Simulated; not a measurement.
# Which is lower?

Two relaxed structures of C$_{2}$H$_{4}$OSi, singlet (PBE0-D4/def2-TZVP; forces vanish, vibrations not checked).

A:

```
8
angstrom
O 1.7236 1.7796 -0.4432
C 0.7466 1.0670 -0.4980
C 0.4708 -0.0287 0.4108
Si -0.9410 -0.9901 0.2611
H -0.0181 1.2335 -1.2888
H 1.2066 -0.2062 1.1896
H -1.2506 -2.1119 1.1692
H -1.9379 -0.7432 -0.8006
```

B:

O1  (2.004, 2.077, -0.524)
C2  (-0.762, -0.888, 0.300)
C3  (0.368, -0.217, 0.523)
Si4  (0.781, 1.181, -0.588)
H5  (-0.300, 1.316, -1.602)
H6  (1.023, -0.498, 1.343)
H7  (-1.075, -1.728, 0.915)
H8  (-1.429, -0.621, -0.516)
(Å)

Basis: def2-TZVPP; cores frozen in the correlated methods. B3LYP uses VWN-RPA correlation.

Question: Which structure is lower at CCSD(T), and by how much? (Judge from chemistry; the value comes from the calculation.)

Answer: By the calculation: B, by 136.6 kJ/mol (electronic energy, against the other). By their contacts, A is C₂H₄OSi (O=CC=[SiH2]) and B is C₂H₄OSi (C=C[SiH]=O).

All methods give the same order:

| method | E(B) − E(A) (kJ/mol) |
| --- | --- |
| PBE-D4 | -116.8 |
| r2SCAN-D4 | -126.6 |
| PBE0-D4 | -121.0 |
| B3LYP-D4 | -130.3 |
| wB97M-V | -137.9 |
| HF | -134.7 |
| MP2 | -147.1 |
| CCSD | -138.6 |
| CCSD(T) | -136.6 |

T1 diagnostic: at most 0.019. The restricted Hartree–Fock reference is unstable towards an unrestricted one at one or more of these structures.

For scale, one of the runs: CCSD(T)/def2-TZVPP, 191 basis functions, launched by `dft run in.yaml --threads 2 --pin off --events-out ev --progress --plain --max-ram 4352MiB`. The run took 54 s on 2 CPU threads of an Arm Neoverse V1 (shared host), with 2.1 GiB of host memory at its peak.
